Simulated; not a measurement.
The numbers below are computed, except where a source is named.
Question: The mean radii <r> (bohr) of the occupied orbitals of an atom or ion are listed with their occupations. Code: a radial shooting solver on a logarithmic mesh with Libxc functionals. Model: scalar-relativistic Kohn-Sham, LDA (Slater exchange, Perdew-Wang correlation), spin-polarised, spherical densities, finite nucleus; Fermi nuclear charge, rms radius of each element as measured or else 0.836 A^(1/3) + 0.57 fm.

| orbital | occ. | <r> |
|---|---|---|
| 1s up | 1 | 0.01457 |
| 1s down | 1 | 0.01457 |
| 2s up | 1 | 0.06124 |
| 2s down | 1 | 0.06124 |
| 2p up | 3 | 0.05641 |
| 2p down | 3 | 0.05641 |
| 3s up | 1 | 0.1580 |
| 3s down | 1 | 0.1580 |
| 3p up | 3 | 0.1612 |
| 3p down | 3 | 0.1612 |
| 3d up | 5 | 0.1463 |
| 3d down | 5 | 0.1463 |
| 4s up | 1 | 0.3442 |
| 4s down | 1 | 0.3442 |
| 4p up | 3 | 0.3690 |
| 4p down | 3 | 0.3690 |
| 4d up | 5 | 0.3844 |
| 4d down | 5 | 0.3844 |
| 4f up | 7 | 0.3877 |
| 4f down | 7 | 0.3877 |
| 5s up | 1 | 0.7313 |
| 5s down | 1 | 0.7313 |
| 5p up | 3 | 0.8253 |
| 5p down | 3 | 0.8253 |
| 5d up | 5 | 0.9960 |
| 5d down | 5 | 0.9959 |
| 6s up | 1 | 1.668 |
| 6s down | 1 | 1.668 |
| 6p up | 3 | 2.074 |
| 6p down | 3 | 2.069 |
| 7p up | 1 | 5.501 |

Name the element and its charge. Open shells, if any, are filled with parallel spins first.

Answer: Z = 88, radium, charge +1: Ra+ in [Rn] 7p1. The 1s radius gives Z: for a bare nucleus <r> = (2 gamma + 1)/(2Z) with gamma = sqrt(1 - (Z/c)^2), 0.01439 bohr for Z = 88, and screening makes it slightly larger (0.01457 here). The occupations add up to 87, and the charge is Z minus that.

The run behind this needed 0.5 s on one thread (processor not recorded).
